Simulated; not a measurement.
The cluster C23⁺. Charge 1, multiplicity 2. Geometry PBE-D4/def2-SVP; atoms count from 1.

```xyz
23

C    -0.8957    2.2871   -1.8868
C    -0.6186    0.8670    0.2709
C    -2.3136   -3.3341   -0.2802
C    -0.7847   -0.2976   -1.4868
C     1.4727    3.0340   -1.5856
C     0.5564   -1.4158    1.6413
C     2.1443    0.2093    0.8317
C     2.2329    1.5983    0.3880
C    -2.2684   -3.0832   -1.5601
C    -0.1099    1.3436    1.5343
C     1.3941    1.5630    1.5815
C    -1.5746   -2.6644    0.5607
C     0.2058    2.8914   -2.0269
C     2.1218    2.3399   -0.7454
C     0.7300   -0.3980    2.6419
C    -1.2559   -1.2372   -2.3265
C     1.9376    0.4188    2.2981
C    -0.2200   -0.6654   -0.0853
C    -1.8745   -2.3519   -2.5828
C    -0.9152    1.0927   -1.1095
C     1.2011   -0.8512    0.4639
C    -0.4503    0.3714    2.5332
C    -0.7153   -1.7179    0.9305
```

Single mean-field runs in def2-TZVP are fitted with def2-universal-jkfit. The charge 1 doublet is spin-contaminated (final ⟨S²⟩ up to 1.37, 0.75 for a pure state). Another isomer (doublet) lies 6.11 eV lower at PBE0-D4/def2-TZVP; other spin states weren't run for this one.

Q: Estimate the Mulliken populations from the PBE0/def2-TZVP orbitals of the program.

A: 
```csv
atom,charge (e),spin (α − β)
C1,-0.09,0.37
C2,-0.16,0.14
C3,0.01,0.04
C4,0.02,0.09
C5,0.08,0.46
C6,0.20,-0.01
C7,0.11,-0.06
C8,-0.03,0.41
C9,0.16,-0.05
C10,0.27,0.01
C11,0.09,-0.01
C12,-0.03,-0.08
C13,0.11,-0.27
C14,-0.05,-0.33
C15,0.25,-0.03
C16,0.10,-0.02
C17,-0.09,-0.32
C18,0.20,-0.02
C19,0.00,0.09
C20,0.04,-0.10
C21,0.04,-0.07
C22,-0.04,0.71
C23,-0.20,0.04
```
Mulliken values depend strongly on the basis.

Q: Where does the spin sit?

A: Summed by element: C 1.00, of 1 unpaired in all. Largest on single atoms: C22 0.71, C5 0.46, C8 0.41.

Q: And the Mayer bond orders between heavy atoms (over 0.3)?

A: C1–C13 2.24 (1.26 Å); C1–C20 1.12 (1.43 Å); C2–C10 1.19 (1.44 Å); C2–C18 0.83 (1.62 Å); C2–C20 1.29 (1.43 Å); C3–C9 1.74 (1.31 Å); C3–C12 1.80 (1.30 Å); C4–C16 1.50 (1.35 Å); C4–C18 0.86 (1.56 Å); C4–C20 1.11 (1.45 Å); C5–C13 1.36 (1.35 Å); C5–C14 2.12 (1.27 Å); C6–C15 1.24 (1.44 Å); C6–C21 1.24 (1.46 Å); C6–C23 0.94 (1.49 Å); C7–C8 1.11 (1.46 Å); C7–C11 0.36 (1.72 Å); C7–C17 1.08 (1.50 Å); C7–C21 1.10 (1.47 Å); C8–C11 1.08 (1.46 Å); C8–C14 1.41 (1.36 Å); C9–C19 1.65 (1.32 Å); C10–C11 1.05 (1.52 Å); C10–C22 1.22 (1.43 Å); C11–C17 1.18 (1.46 Å); C12–C23 1.72 (1.33 Å); C15–C17 0.96 (1.50 Å); C15–C22 1.31 (1.41 Å); C16–C19 1.85 (1.30 Å); C18–C21 1.07 (1.53 Å); C18–C23 0.90 (1.54 Å).
